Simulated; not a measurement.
C₁₀H₁₈Zr⁺, that is ZrCp*H3 with one electron fewer. The state is a doublet with charge 1. Geometry r2SCAN-D4/def2-SVP.

```xyz
29

Zr   -1.3059    1.0726    0.9680
C     0.9666   -1.4862    2.0548
C     0.5039   -0.7270    0.8782
C    -0.5778   -1.1212   -0.0105
C    -1.4365   -2.3275    0.1803
C    -0.5565   -0.2365   -1.1062
C    -1.3435   -0.3232   -2.3570
C     0.4839    0.7973   -0.8486
C     0.8466    1.8618   -1.8117
C     1.0797    0.5197    0.3958
C     2.1857    1.2600    1.0713
H     1.7545   -2.2017    1.7413
H     0.1625   -2.0865    2.5051
H     1.4223   -0.8365    2.8163
H    -2.2593   -2.3562   -0.5452
H    -1.8750   -2.3661    1.1908
H    -0.8419   -3.2484    0.0541
H    -1.6682    0.6663   -2.7119
H    -0.7130   -0.7528   -3.1595
H    -2.2247   -0.9677   -2.2449
H    -0.0387    2.3074   -2.2897
H     1.4584    1.4287   -2.6266
H     1.4349    2.6595   -1.3405
H     2.3668    2.2340    0.5993
H     3.1235    0.6804    1.0228
H     1.9731    1.4355    2.1384
H    -2.8586    0.7049    0.0578
H    -0.7266    2.7785    0.6116
H    -1.3362    0.6311    2.7667
```

In the def2 sets Zr takes a core potential; there is no spin–orbit coupling. Single mean-field runs in def2-TZVP are fitted with def2-universal-jkfit.

Q: Estimate the α-spin orbital energies around the gap (eV) with PBE-D4/def2-TZVP, PBE0-D4/def2-TZVP.

A: 
```
orbital  PBE-D4/def2-TZVP  PBE0-D4/def2-TZVP
 HOMO−5            -12.63             -14.15
 HOMO−4            -11.11             -12.26
 HOMO−3            -10.61             -11.82
 HOMO−2            -10.58             -11.73
 HOMO−1            -10.44             -11.65
   HOMO            -10.37             -11.55
   LUMO             -6.73              -5.82
 LUMO+1             -6.33              -5.44
 LUMO+2             -6.20              -5.28
 LUMO+3             -5.03              -4.19
 LUMO+4             -5.00              -4.16
 LUMO+5             -4.23              -3.34
 β HOMO            -10.38             -11.53
 β LUMO             -9.80              -9.09
```

Wall time of the runs with 29 atoms in the input: PBE-D4/def2-TZVP single point, 5.5 s; PBE0-D4/def2-TZVP single point, 7 s. They ran on one NVIDIA H100 GPU, with 2 threads of AMD EPYC 7R13. Launch command: `dft run in.yaml --threads 2 --pin off --events-out ev --progress --plain --max-ram 32768MiB --backend cuda --devices 0, --max-vram 18GiB`. This isn't a like-for-like benchmark. The hosts and some GPUs were shared, so the times are rough. The program was a development build.
